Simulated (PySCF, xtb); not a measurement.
(1E)-1-chloro-1-fluorobuta-1,3-diene (C4H4ClF), SMILES F/C(=C\C=C)Cl. Other conformers were not sampled.

Harmonic wavenumbers (cm⁻¹) from GFN2-xTB run with xtb 6.7.1 at its own minimum, in rising order: 118, 148, 195, 321, 389, 433, 470, 655, 785, 844, 892, 949, 1006, 1015, 1179, 1226, 1297, 1403, 1657, 1661, 3079, 3106, 3109, 3143.

Problem. What does PBE-D3(BJ)/def2-SVP run with PySCF 2.14.0 give at its own minimum? (Estimate from the structure and the level; the computed values follow.)

Solution. 138, 155, 195, 343, 402, 455, 523, 659, 819, 836, 879, 939, 996, 1053, 1177, 1247, 1288, 1390, 1625, 1670, 3078, 3101, 3138, 3182. Paired by order, the mean absolute difference is 17 cm⁻¹ and the zero-point energies are 41.6 and 41.9 kcal/mol.
